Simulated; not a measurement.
Values are calculated unless marked as measured or tabulated.
Species: the samarium ion Sm4+. Configuration: [Kr] 4d10 4f4 5s2 5p5.5 5f0.5 (fractional occupations, a model configuration). Level of theory: scalar-relativistic Kohn-Sham, exchange-only B88, spin-polarised, spherical densities, finite nucleus; open shells are filled with parallel spins first (spin-orbit coupling, left out, can overturn this in heavy ions); Fermi nuclear charge, rms radius 5.0819 fm (a radial shooting solver on a logarithmic mesh with Libxc functionals).

Radial electron density D(r) = 4 pi r^2 rho(r):

| r (bohr) | D(r) (e/bohr) | spin D(r) |
|---|---|---|
| 0.001277 | 5.414 | -0.00000629 |
| 0.001731 | 8.799 | -0.00000897 |
| 0.002346 | 14.02 | -0.0000106 |
| 0.003179 | 21.72 | -0.00000594 |
| 0.004309 | 32.46 | 0.0000217 |
| 0.005839 | 46.14 | 0.000118 |
| 0.007914 | 61.41 | 0.000402 |
| 0.01073 | 74.93 | 0.00115 |
| 0.01454 | 82.06 | 0.00294 |
| 0.0197 | 80.09 | 0.00672 |
| 0.0267 | 73.66 | 0.0133 |
| 0.03618 | 75.42 | 0.0215 |
| 0.04904 | 92.58 | 0.0247 |
| 0.06646 | 108.7 | 0.0135 |
| 0.09007 | 99.47 | -0.00224 |
| 0.1211 | 81.96 | 0.0384 |
| 0.1641 | 89.79 | 0.247 |
| 0.2224 | 91.27 | 0.788 |
| 0.3015 | 54.35 | 1.97 |
| 0.4086 | 38.11 | 3.80 |
| 0.5537 | 44.70 | 4.95 |
| 0.7504 | 29.15 | 4.37 |
| 1.017 | 13.93 | 3.03 |
| 1.378 | 8.982 | 1.63 |
| 1.868 | 4.001 | 0.572 |
| 2.532 | 0.8622 | 0.214 |
| 3.431 | 0.2090 | 0.169 |
| 4.65 | 0.09084 | 0.0902 |
| 6.302 | 0.01759 | 0.0176 |
| 8.541 | 0.0008645 | 0.000864 |

D(r) has 4 maxima, at r = 0.0157, 0.0703, 0.196, 0.536 bohr, and minima at 0.0303, 0.129, 0.389 bohr, inside which lie 1.95, 11.16, 29.16 electrons.

The calculation behind this needed 0.33 s of wall time on one thread of Arm Neoverse N1. The host was shared with other jobs.
